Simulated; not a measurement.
The gradient vanishes at this geometry of FH3O2Si2 (drawn as F[SiH]1O[SiH2]O1).

```xyz
8

F      2.3994    -1.1557     0.0000
Si     1.2490     0.0049     0.0000
O     -0.0187    -1.1310     0.0000
Si    -1.3043     0.0212     0.0000
O     -0.0109     1.1655     0.0000
H      2.3128     1.0620     0.0000
H     -2.3080    -1.1204     0.0000
H     -2.3193     1.1534     0.0000
```
Charge 0, spin multiplicity 1.

Q: A frequency calculation with PBE/def2-TZVP, restricted follows. What does it show?

A: Saddle of order 2, 756i, 366i cm⁻¹. Vibrational wavenumbers (cm⁻¹): 756i, 366i, 164, 304, 493, 535, 565, 688, 753, 790, 812, 876 (the lowest ones). The lowest imaginary mode moves mainly H8, H7. Stepping along it and relaxing lowers the energy by 86.6 kcal/mol: the bonds are kept (that point against this one: sorted bond angles differing by up to 64°), and the point group is then Cs (minimum).
